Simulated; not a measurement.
Results of a calculation; reference values are marked as such.
Re, 75 electrons, occupied as [Xe] 4f14 5d5 6s2. Level of theory: scalar-relativistic Kohn-Sham, LDA (Slater exchange, VWN5 correlation), spin-polarised, spherical densities, point nucleus; open shells are filled with parallel spins first (spin-orbit coupling, left out, can overturn this in heavy ions) (a radial shooting solver on a logarithmic mesh with Libxc functionals).

Normalised radial functions P(r) = r R(r), r in bohr:

| r | 4f up | 6s up | 5d up |
|---|---|---|---|
| 0.0007769 | 0.0000 | 0.0180 | 0.0000 |
| 0.0009044 | 0.0000 | 0.0202 | 0.0000 |
| 0.001061 | 0.0000 | 0.0228 | 0.0000 |
| 0.001236 | 0.0000 | 0.0255 | 0.0000 |
| 0.001438 | 0.0000 | 0.0284 | 0.0000 |
| 0.001675 | 0.0000 | 0.0316 | 0.0000 |
| 0.001949 | 0.0000 | 0.0351 | 0.0000 |
| 0.002288 | 0.0000 | 0.0389 | 0.0000 |
| 0.002663 | 0.0000 | 0.0427 | 0.0001 |
| 0.0031 | 0.0000 | 0.0465 | 0.0001 |
| 0.003609 | 0.0000 | 0.0504 | 0.0002 |
| 0.004202 | 0.0000 | 0.0541 | 0.0002 |
| 0.004931 | 0.0000 | 0.0576 | 0.0004 |
| 0.00574 | 0.0000 | 0.0602 | 0.0006 |
| 0.006683 | 0.0000 | 0.0620 | 0.0009 |
| 0.00778 | 0.0000 | 0.0624 | 0.0013 |
| 0.00913 | 0.0001 | 0.0610 | 0.0020 |
| 0.01063 | 0.0001 | 0.0574 | 0.0029 |
| 0.01237 | 0.0002 | 0.0510 | 0.0044 |
| 0.0144 | 0.0004 | 0.0414 | 0.0064 |
| 0.01677 | 0.0006 | 0.0283 | 0.0094 |
| 0.01968 | 0.0011 | 0.0107 | 0.0139 |
| 0.02291 | 0.0019 | -0.0094 | 0.0200 |
| 0.02667 | 0.0032 | -0.0316 | 0.0284 |
| 0.03105 | 0.0054 | -0.0545 | 0.0398 |
| 0.03614 | 0.0090 | -0.0753 | 0.0549 |
| 0.04242 | 0.0152 | -0.0915 | 0.0753 |
| 0.04938 | 0.0246 | -0.0973 | 0.0994 |
| 0.05749 | 0.0394 | -0.0902 | 0.1276 |
| 0.06692 | 0.0620 | -0.0675 | 0.1587 |
| 0.07791 | 0.0954 | -0.0294 | 0.1898 |
| 0.09143 | 0.1468 | 0.0233 | 0.2174 |
| 0.1064 | 0.2153 | 0.0765 | 0.2320 |
| 0.1239 | 0.3070 | 0.1199 | 0.2277 |
| 0.1442 | 0.4244 | 0.1392 | 0.1969 |
| 0.1679 | 0.5672 | 0.1229 | 0.1350 |
| 0.1971 | 0.7394 | 0.0635 | 0.0369 |
| 0.2294 | 0.9126 | -0.0232 | -0.0784 |
| 0.2671 | 1.0781 | -0.1160 | -0.1973 |
| 0.3109 | 1.2158 | -0.1839 | -0.2957 |
| 0.362 | 1.3056 | -0.1977 | -0.3477 |
| 0.4248 | 1.3330 | -0.1385 | -0.3312 |
| 0.4945 | 1.2913 | -0.0219 | -0.2409 |
| 0.5757 | 1.1903 | 0.1216 | -0.0866 |
| 0.6702 | 1.0443 | 0.2482 | 0.1100 |
| 0.7802 | 0.8716 | 0.3156 | 0.3196 |
| 0.9156 | 0.6817 | 0.2937 | 0.5211 |
| 1.066 | 0.5107 | 0.1815 | 0.6682 |
| 1.241 | 0.3613 | 0.0015 | 0.7564 |
| 1.445 | 0.2403 | -0.2093 | 0.7820 |
| 1.695 | 0.1456 | -0.4184 | 0.7483 |
| 1.973 | 0.0838 | -0.5682 | 0.6723 |
| 2.297 | 0.0445 | -0.6488 | 0.5697 |
| 2.675 | 0.0215 | -0.6556 | 0.4562 |
| 3.114 | 0.0093 | -0.5985 | 0.3449 |
| 3.654 | 0.0034 | -0.4916 | 0.2405 |
| 4.254 | 0.0011 | -0.3707 | 0.1593 |
| 4.952 | 0.0003 | -0.2537 | 0.0977 |
| 5.765 | 0.0001 | -0.1563 | 0.0550 |
| 6.711 | 0.0000 | -0.0858 | 0.0280 |
| 7.876 | 0.0000 | -0.0398 | 0.0121 |
| 9.169 | 0.0000 | -0.0165 | 0.0048 |
| 10.67 | 0.0000 | -0.0058 | 0.0016 |

4f up: eigenvalue -42.408 eV, 0 radial nodes, <r> = 0.582 bohr, 90 % of the charge inside 0.960 bohr. 6s up: eigenvalue -6.748 eV, 5 radial nodes at r = 0.0214, 0.0855, 0.221, 0.507, 1.24 bohr, <r> = 2.98 bohr, 90 % of the charge inside 4.42 bohr. 5d up: eigenvalue -6.506 eV, 2 radial nodes at r = 0.207, 0.617 bohr, <r> = 1.90 bohr, 90 % of the charge inside 3.02 bohr.

Time and hardware: the calculation behind this needed 0.34 s of wall time on one thread (processor not recorded).
